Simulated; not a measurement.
Reactions of `NC[SiH](N)O`.

Program: an electronic-structure code. Geometries: PBE0-D4/def2-TZVP. ΔE: electronic, gas phase. CCSD(T)/CBS adds triple-zeta CCSD(T) − MP2 to the extrapolated MP2 energy (def2 sets, frozen cores). This one scheme is used for every species. Elements past krypton have def2 core potentials. For Br, Ga, Sn outer-core shells are correlated without core-valence functions, which leaves a few kJ/mol of doubt a bond. Scalar relativity is left out up to krypton. One conformer a species, not always the lowest.

Order these by ΔE at CCSD(T)/CBS, lowest first. (An estimate is asked.)
A. `NC[SiH](N)O` → `NC(O)N[SiH3]`
B. `NC[SiH](N)O` + `[Br][Ga]([Br])[Br]` → `NC[SiH](O)Br` + `[NH2][Ga]([Br])[Br]`
C. `NC[SiH](N)O` + `CC[O][SnH3]` → `N[SiH](O)[SnH3]` + `CCOCN`
D. `NC[SiH](N)O` + `[SiH3]S` → `N[SiH](O)S[SiH3]` + CH₃NH₂
E. `NC[SiH](N)O` + H₂ → `NC[SiH2]N` + H₂O
F. `NC[SiH](N)O` + HCl → `N[SiH](O)CCl` + NH₃
G. `NC[SiH](N)O` + `C=N` → `C=N[SiH](N)O` + CH₃NH₂
H. `NC[SiH](N)O` → `NC(N)(O)[SiH3]`

D (-79.0 kJ/mol), G (-54.5 kJ/mol), F (-24.1 kJ/mol), B (+33.1 kJ/mol), C (+42.6 kJ/mol), E (+93.9 kJ/mol), A (+201.6 kJ/mol), H (+279.4 kJ/mol).

Largest T1 diagnostic: 0.013, for `CC[O][SnH3]`.

Wall-clock times of runs on species here: PBE0-D4/def2-TZVP vibrational analysis (12 runs), 0.15 s to 3.2 min each. They ran on 2 to 4 threads of various AMD EPYC and Arm Neoverse processors (where recorded). Some shared hosts; development build.
